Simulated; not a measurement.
The numbers below are computed, except where a source is named.
Effect of the nuclear size on neutral darmstadtium, [Rn] 5f14 6d9 7s1. Code: a radial shooting solver on a logarithmic mesh with Libxc functionals. Model: Dirac Kohn-Sham, LDA (Slater exchange, Perdew-Wang correlation), spin-unpolarised, spherical densities, finite nucleus; open shells fill j = l - 1/2 first; Fermi nuclear charge, rms radius 6.05 fm. The rms radius is varied about that value; shifts are against it.

| rms radius (fm) | total energy shift (eV) | density at nucleus (e/bohr^3) | 1s1/2 shift (meV) | 2s1/2 shift (meV) | 6s1/2 shift (meV) | 6p1/2 shift (meV) | 7s1/2 shift (meV) | 6d5/2 shift (meV) | 7p1/2 (empty) shift (meV) |
|---|---|---|---|---|---|---|---|---|---|
| 5.1504 | -615 | 3.348e+07 | -221000 | -46000 | -222 | -29.4 | -22.8 | 4.16 | -0.734 |
| 5.7556 | -204 | 3.035e+07 | -73200 | -15200 | -73.3 | -9.77 | -7.52 | 1.38 | -0.244 |
| 6.0522 | 0 | 2.903e+07 | 0.000 | 0.000 | 0.000 | 0.000 | 0.000 | 0.000 | 0.000 |
| 6.258 | 142 | 2.819e+07 | 51100 | 10600 | 51.1 | 6.83 | 5.24 | -0.962 | 0.171 |
| 7.1113 | 736 | 2.517e+07 | 265000 | 55000 | 264 | 35.6 | 27.1 | -4.99 | 0.895 |

Slopes of the eigenvalues against <r^2> in GHz/fm^2, as finite differences over the two radii next to the reference (eigenvalue slopes, not the field-shift constants of lines): 1s1/2 4980000, 2s1/2 1030000, 6s1/2 4980, 6p1/2 665, 7s1/2 511, 6d5/2 -93.8, 7p1/2 (empty) 16.7.

Time and hardware: 5 timed runs behind this took 0.21 s of wall time each, on one thread (processor not recorded).
